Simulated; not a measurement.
All-electron atom: K IV in [Ne] 3s2 3p3.5 4f0.5 (fractional occupations, a model configuration). Method: Dirac Kohn-Sham, OLYP, spin-unpolarised, spherical densities, point nucleus; open shells fill j = l - 1/2 first; computed with a radial shooting solver on a logarithmic mesh with Libxc functionals.

Normalised radial functions P(r) = r R(r) (large component), r in bohr:

```
   r/bohr * 2s1/2, o 3p3/2, + 3d5/2 (the largest magnitude, 1.63, reaches the edge; | marks zero, & curves that meet)
 0.003977                             &  *
 0.006029                             &   *
 0.009067                             &     *
  0.01374                             &       *
  0.02067                             &          *
  0.03108                             +o           *
  0.04712                             + o          *
  0.07085                             +  o      *
   0.1066                             +*   o
   0.1615                *            |+      o
   0.2429    *                        | +     o
   0.3682  *                          |   o+
   0.5537            *           o    |       +
   0.8327               o       *     |           +
    1.262              o             *|            +
    1.898                    o        *         +
    2.854                           o *    +
    4.327                             &+
    6.507                             &
    9.864                             &
    14.83                             &
```

2s1/2: eigenvalue -403.85 eV, 1 radial node at r = 0.110 bohr, <r> = 0.386 bohr, 90 % of the charge inside 0.601 bohr. 3p3/2: eigenvalue -59.593 eV, 1 radial node at r = 0.447 bohr, <r> = 1.27 bohr, 90 % of the charge inside 1.92 bohr. 3d5/2 (empty): eigenvalue -33.717 eV, 0 radial nodes, <r> = 1.48 bohr, 90 % of the charge inside 2.39 bohr.

The calculation behind this took 0.13 s (wall time) on one thread (processor not recorded).
